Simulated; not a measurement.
Neutral fermium, 100 electrons, occupied as [Rn] 5f12 7s2 (the NIST ground configuration). Calculated with a radial shooting solver on a logarithmic mesh with Libxc functionals: scalar-relativistic Kohn-Sham, revPBE, spin-unpolarised, spherical densities, finite nucleus; Fermi nuclear charge, rms radius 5.89 fm (estimated from 0.836 A^(1/3) + 0.57 fm).

Normalised radial functions P(r) = r R(r), r in bohr:

r              5p       6d
0.001648   0.0173   0.0000
0.00275    0.0379   0.0001
0.004552   0.0803   0.0003
0.007595   0.1631   0.0013
0.01267    0.2982   0.0045
0.02115    0.4393   0.0146
0.03501    0.3875   0.0387
0.05841   -0.1215   0.0757
0.09747   -0.6288   0.0715
0.1626     0.1739  -0.0473
0.2692     0.8218  -0.1067
0.4492    -0.9393   0.1090
0.7496    -1.2853   0.1222
1.251     -0.2478  -0.2418
2.07      -0.0077  -0.4579
3.455     0.0000  -0.4371
5.765     0.0000  -0.3048
9.619     0.0000  -0.1480
15.92      0.0000  -0.0365

5p: eigenvalue -282.14 eV, 3 radial nodes at r = 0.0534, 0.152, 0.356 bohr, <r> = 0.643 bohr, 90 % of the charge inside 0.913 bohr. 6d (empty): eigenvalue -0.461 eV, 3 radial nodes at r = 0.138, 0.362, 0.910 bohr, <r> = 4.47 bohr, 90 % of the charge inside 8.00 bohr.

The run behind this took 0.26 s of wall time on one thread (processor not recorded).
